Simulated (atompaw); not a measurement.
## Logarithmic derivatives: californium (Cf), PAW (atompaw)

- Element: Cf
- Generator: atompaw 4.2.0.5
- Type: PAW
- Functional: PBE
- Relativity: scalar-relativistic
- Frozen core: [Rn]
- Valence charge: 12
- Reference configuration: 5f10 6d0 7s1.75 7p0.25
- Partial waves: 7s (bound): rc 2.50 bohr; 7s channel at 0.05 Ry: rc 3.00 bohr; 7p (bound): rc 3.00 bohr; 7p channel at 5.15 Ry: rc 3.00 bohr; 6d (bound, empty): rc 3.00 bohr; 6d channel at 3.85 Ry: rc 3.00 bohr; 5f (bound): rc 1.85 bohr; 5f channel at 4.1 Ry: rc 1.85 bohr
- Local potential: troulliermartins scheme with l = 4 at 0 Ry, radius 2.70 bohr
- Core correction: smooth core density matched at 2.60 bohr
- Augmentation charge: besselshape compensation charge, radius 2.50 bohr; PAW radius 3.00 bohr; waves and projectors: custom polynom2 7 10 vanderbiltortho

The phase is arctan(r·u′/u) with u = r·R(r), unwrapped; energies in Ry, scanned from -2 to 5 Ry. A pole is an energy at which the radial function vanishes at the test radius. The pseudo phase is shifted by a multiple of π to meet the all-electron one at the reference energy, and phase errors are pseudo minus all-electron; the curves can meet again beyond the range given. Levels narrower than the energy grid can be missing from the lists of poles.

For each channel, where are the poles, and over which energies does the pseudopotential scatter like the atom?

| channel | radius (bohr) | reference energy (Ry) | poles, all-electron | poles, pseudo | unbroken range about the reference energy with phases within 0.05 rad | phase error 1 Ry above the reference energy (rad) |
| --- | --- | --- | --- | --- | --- | --- |
| s | 3.01 | -0.31 | 1.99 | 1.95 | below 3.3 | -0.000 |
| p | 3.01 | -0.08 | -1.65, 3.85 | 1.14, 3.84 | -1.1 to 0.3 | -1.458 |
| d | 3.01 | -0.08 | 0.87 | 0.88 | the whole range | +0.004 |
| f | 3.01 | -0.33 | -0.28, 3.82 | -0.28, 3.82 | the whole range | -0.001 |

Note: ghost state, extra bound levels that the all-electron valence spectrum of the same l lacks: s at -443.6 eV. A true bound ghost makes a file unfit for plane-wave use.

Phases in the d channel:

| E (Ry) | all-electron | pseudo |
| --- | --- | --- |
| -2.00 | 1.318 | 1.321 |
| -1.76 | 1.298 | 1.301 |
| -1.52 | 1.272 | 1.275 |
| -1.28 | 1.236 | 1.239 |
| -1.04 | 1.184 | 1.187 |
| -0.80 | 1.100 | 1.104 |
| -0.56 | 0.944 | 0.947 |
| -0.32 | 0.567 | 0.569 |
| -0.08 | -0.360 | -0.360 |
| 0.16 | -1.092 | -1.090 |
| 0.40 | -1.366 | -1.363 |
| 0.64 | -1.495 | -1.492 |
| 0.88 | -1.573 | -1.570 |
| 1.12 | -1.630 | -1.626 |
| 1.36 | -1.677 | -1.673 |
| 1.60 | -1.722 | -1.717 |
| 1.84 | -1.769 | -1.764 |
| 2.08 | -1.825 | -1.819 |
| 2.32 | -1.897 | -1.890 |
| 2.56 | -2.002 | -1.994 |
| 2.80 | -2.177 | -2.167 |
| 3.04 | -2.511 | -2.499 |
| 3.28 | -3.136 | -3.127 |
| 3.52 | -3.786 | -3.784 |
| 3.76 | -4.144 | -4.144 |
| 4.00 | -4.327 | -4.327 |
| 4.24 | -4.433 | -4.432 |
| 4.48 | -4.501 | -4.501 |
| 4.72 | -4.550 | -4.549 |
| 4.96 | -4.586 | -4.585 |

Run time: the atompaw run behind this took 9.2 s (wall time) on one thread (processor not recorded).
